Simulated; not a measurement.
Results of a calculation; reference values are marked as such.
The table gives one normalised radial function P(r) = r R(r) of Fr+ in [Rn] (r in bohr). Level of theory: scalar-relativistic Kohn-Sham, r2SCAN, spin-polarised, spherical densities, finite nucleus; meta-GGA in the generalised Kohn-Sham scheme; Fermi nuclear charge, rms radius 5.6951 fm (a radial shooting solver on a logarithmic mesh with Libxc functionals).

r,P
0.0005753,0.0006
0.0007735,0.0009
0.001048,0.0015
0.001409,0.0025
0.00191,0.0041
0.002568,0.0065
0.003481,0.0105
0.004679,0.0167
0.006291,0.0261
0.008527,0.0402
0.01146,0.0595
0.01554,0.0844
0.02089,0.1102
0.02831,0.1285
0.03806,0.1218
0.05117,0.0716
0.06935,-0.0304
0.09324,-0.1415
0.1264,-0.1754
0.1699,-0.0519
0.2303,0.1714
0.3096,0.2503
0.4162,0.0303
0.5641,-0.3129
0.7584,-0.3592
1.028,0.0325
1.382,0.5347
1.873,0.7779
2.518,0.6573
3.385,0.3697
4.588,0.1298
6.168,0.0276

Which n and l does it have? It may be an empty orbital.

Answer. n = 6, l = 1: the number of nodes gives n - l - 1 = 4, the rise at small r (about r^(l+1), flatter next to the nucleus through relativity) gives l, and the extent must fit the shell. The curve is that of 6p. 6p: eigenvalue -17.816 eV, 4 radial nodes at r = 0.0641, 0.183, 0.427, 1.01 bohr, <r> = 2.23 bohr, 90 % of the charge inside 3.25 bohr.

Time and hardware: the calculation behind this took 0.25 s (wall time) on one thread (processor not recorded).
